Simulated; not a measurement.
The numbers below are computed, except where a source is named.
All-electron atom: Au3.75+ in [Xe] 4f14 5d(up 4.25, down 3) (fractional occupations, a model configuration).

Level of theory: scalar-relativistic Kohn-Sham, PBE, spin-polarised, spherical densities, point nucleus (a radial shooting solver on a logarithmic mesh with Libxc functionals).

Energy parts (eV):
part                       energy
total                  -517240.74
kinetic                 578906.58
electron-nucleus      -1283602.06
Hartree                 197269.28
exchange-correlation     -9814.54

Orbitals (lengths in bohr, moments of r in powers of bohr; <r^-3> diverges for s and p1/2; r(90%) holds 90 % of the orbital's charge):
orbital	occ.	eigenvalue (eV)	r(90%)	<r^2>	<r^-3>	<r>
1s up	1	-80837.56	0.0308	0.0003929	-	0.01686
1s down	1	-80837.56	0.0308	0.0003929	-	0.01686
2s up	1	-14303.00	0.110	0.005992	-	0.07111
2s down	1	-14302.90	0.110	0.005992	-	0.07111
2p up	3	-12369.50	0.105	0.005047	25490	0.06424
2p down	3	-12369.41	0.105	0.005047	25490	0.06424
3s up	1	-3413.163	0.270	0.03864	-	0.1838
3s down	1	-3413.123	0.270	0.03864	-	0.1838
3p up	3	-2852.471	0.277	0.03974	5831	0.1851
3p down	3	-2852.426	0.277	0.03974	5831	0.1851
3d up	5	-2254.230	0.260	0.03292	724.1	0.1677
3d down	5	-2254.153	0.260	0.03292	724.0	0.1677
4s up	1	-779.0300	0.583	0.1869	-	0.4070
4s down	1	-778.9273	0.583	0.1869	-	0.4070
4p up	3	-595.2066	0.629	0.2136	1403	0.4335
4p down	3	-595.1116	0.628	0.2136	1403	0.4335
4d up	5	-374.6956	0.684	0.2427	152.4	0.4583
4d down	5	-374.5853	0.683	0.2426	152.4	0.4583
4f up	7	-129.8912	0.800	0.3006	29.40	0.4981
4f down	7	-129.7328	0.799	0.2998	29.44	0.4976
5s up	1	-156.8025	1.32	0.9533	-	0.9224
5s down	1	-156.0915	1.31	0.9505	-	0.9210
5p up	3	-107.6534	1.53	1.259	242.6	1.057
5p down	3	-106.7798	1.52	1.256	244.0	1.055
5d up	4.25	-51.7666	2.09	2.229	16.68	1.393
5d down	3	-50.7950	2.09	2.242	16.68	1.396

The highest occupied level is 5d down at -50.795 eV. Summed over all electrons, <r^2> = 34.62 bohr^2, which gives a Langevin (diamagnetic) susceptibility term of -27.4 x 10^-6 cm^3/mol. Spin moment in Bohr magnetons: 1.25.

Timing: the run behind this took 0.39 s (wall time) on one thread (processor not recorded).
